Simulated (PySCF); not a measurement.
Isomers of C7H6F4, from PySCF 2.14.0, PBE0-D3(BJ)/def2-SVP geometry optimisation, gas phase. One conformer each, no zero-point energy, no frequencies.

**Question.** Which is lower in electronic energy at this level?
A. `F[C@@H]1C=CCC=C1C(F)(F)F`: A = 1834, B = 893.6, C = 694.1 MHz, dipole 4.06 D
B. `F[C@@H]1C=C(C(F)(F)F)[C@@H]2C[C@H]12`: A = 2145, B = 743.4, C = 654.5 MHz, dipole 2.06 D

**Answer.** A. That is `F[C@@H]1C=CCC=C1C(F)(F)F`, 7.8 kcal/mol below the other.

```
                              SMILES                                                                    mapped SMILES      E (Eh)  relative (kcal/mol)  relative (kJ/mol)  dipole (D)
            F[C@@H]1C=CCC=C1C(F)(F)F        [F:1][C@@H:2]1[CH:3]=[CH:4][CH2:5][CH:6]=[C:7]1[C:8]([F:9])([F:10])[F:11]  -668.52738                  0.0                0.0        4.06
F[C@@H]1C=C(C(F)(F)F)[C@@H]2C[C@H]12  [F:1][C@@H:2]1[CH:3]=[C:4]([C:5]([F:6])([F:7])[F:8])[C@@H:9]2[CH2:10][C@H:11]12  -668.51489                  7.8               32.8        2.06
```

As drawn, the higher has a three-membered ring, which the lower lacks.

Timing: of two timed runs behind this (PBE0-D3(BJ)/def2-SVP geometry optimisation; inputs of 17 atoms), the shorter needed 66 s of wall time and the longer 3.8 min, on 1 to 2 threads of Intel Xeon 6975P-C or Intel Xeon Platinum 8488C. The hosts were shared with other jobs.
